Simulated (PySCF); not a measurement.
FGaH4S, neutral, multiplicity 1.

```xyz
7

Ga     0.7938     0.2518    -0.2312
H      1.7440     0.1828     1.0193
H      0.9905    -0.2150    -1.7220
F     -0.4577     1.5677    -0.0818
S     -1.2437    -1.2780     0.5499
H     -1.6433     0.0398     0.5332
H     -1.6808    -1.4730    -0.7262
```
Charge 0, spin multiplicity 1.

Geometry: PBE-D3(BJ)/def2-SVP.

All values below come from PBE0/pcSseg-1 in PySCF. Non-relativistic, no solvent.

Computed absolute GIAO shielding of each atom: isotropic value and principal components (ppm):
```tsv
atom	σ(iso)	σ11	σ22	σ33	span
Ga1	1482.9	1293.2	1413.7	1741.8	448.6
H2	26.1	20.1	21.3	36.9	16.7
H3	26.1	20.0	21.5	36.7	16.6
F4	319.9	156.9	335.9	466.7	309.7
S5	638.0	487.6	646.6	779.9	292.4
H6	26.2	17.9	24.3	36.4	18.4
H7	28.5	23.2	24.7	37.7	14.5
```
